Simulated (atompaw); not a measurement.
## Building the PAW (atompaw) potential for indium (In) (PBE, scalar-relativistic).

| Quantity | Value |
| --- | --- |
| Element | In |
| Generator | atompaw 4.2.0.5 |
| Type | PAW |
| Functional | PBE |
| Relativity | scalar-relativistic |
| Frozen core | [Kr] |
| Valence charge | 13 |
| Reference configuration | 4d10 5s2 5p1 |
| Partial waves | 5s (bound): rc 2.60 bohr; 5s channel at 1.95 Ry: rc 2.60 bohr; 5p (bound): rc 2.60 bohr; 5p channel at 5.15 Ry: rc 2.60 bohr; 4d (bound): rc 2.60 bohr; 4d channel at 0.55 Ry: rc 2.60 bohr |
| Local potential | troulliermartins scheme with l = 3 at 0 Ry, radius 2.35 bohr |
| Core correction | smooth core density matched at 2.05 bohr |
| Augmentation charge | sinc compensation charge, radius 2.10 bohr; PAW radius 2.60 bohr; waves and projectors: modrrkj vanderbiltortho |

**Question.** Does the generator finish with these settings?

**Answer.** No. atompaw 4.2.0.5 stopped with "atompaw: The overlap operator has at least one negative eigenvalue!": the overlap operator built from these waves and projectors is not positive definite.

The atompaw run behind this lasted 4 s of wall time on one thread (processor not recorded).
